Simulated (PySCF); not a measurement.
All of these have the formula C3H8O2Si2. Level of theory: PySCF 2.14.0, density-fitted response routines, TDDFT B3LYP/def2-SVPD, vertical, gas phase, core orbitals frozen in the response. Geometries: GFN2-xTB; one conformer of each isolated species. Triplets are in the Tamm–Dancoff approximation.

A. `CC#C[SiH2]O[SiH2]O`
B. `O=C(/C=C\[SiH3])O[SiH3]`
C. `O=C/C=C\O[SiH2][SiH3]`
D. `[SiH3]C[SiH]1OC=CO1`

Lowest singlet levels (six at most, fewer where fewer were computed) with oscillator strengths:

1. 270 nm (f 0.001); 224 nm (f 0.000); 215 nm (f 0.278); 204 nm (f 0.003); 198 nm (f 0.017); 187 nm (f 0.001); T1 3.74 eV
2. 215 nm (f 0.000); 204 nm (f 0.009); 197 nm (f 0.000); 180 nm (f 0.002); 179 nm (f 0.001); 177 nm (f 0.022); T1 5.00 eV
3. 329 nm (f 0.004); 275 nm (f 0.069); 245 nm (f 0.031); 215 nm (f 0.012); 213 nm (f 0.050); 203 nm (f 0.009); T1 3.07 eV
4. 238 nm (f 0.000); 234 nm (f 0.007); 225 nm (f 0.037); 206 nm (f 0.004); 199 nm (f 0.005); 196 nm (f 0.093); T1 4.07 eV

Question: Match each spectrum to its molecule.

Answer: 1 = B, 2 = A, 3 = C, 4 = D.
- A: S1 at 5.76 eV, HOMO→LUMO (92%); Löwdin shares by element: HOMO carbon 81%, silicon 7% or more; LUMO carbon 34% or more, silicon 25% or more, oxygen 7% or more (atoms not listed hold the other 34%); HOMO -7.57 and LUMO -0.46 eV.
- B: S1 at 4.60 eV, HOMO→LUMO (96%); Löwdin shares by element: HOMO oxygen 36% or more, hydrogen 23% or more, silicon 21% or more (atoms not listed hold the other 21%); LUMO carbon 65%, oxygen 12% or more (atoms not listed hold the other 23%); HOMO -8.00 and LUMO -2.20 eV; point group Cs, 1 of its 6 listed states under f = 0.0005.
- C: S1 at 3.76 eV, HOMO-1→LUMO (74%), HOMO→LUMO (20%); Löwdin shares by element: HOMO carbon 34% or more, oxygen 31% (atoms not listed hold the other 34%); LUMO carbon 60%, oxygen 20% or more (atoms not listed hold the other 21%); HOMO -7.24 and LUMO -2.30 eV.
- D: S1 at 5.21 eV, HOMO→LUMO+1 (94%); Löwdin shares by element: HOMO carbon 51% or more, oxygen 36%; LUMO silicon 38%, carbon 13% or more, hydrogen 9% or more (atoms not listed hold the other 40%); HOMO -5.94 and LUMO 0.11 eV.

Cost: 4 timed runs behind this (TDDFT B3LYP/def2-SVPD; inputs of 15 atoms) took 34 to 86 s of wall time each, on one thread of Arm Neoverse N1 or Arm Neoverse V1. The hosts were shared with other jobs, which can slow a run.
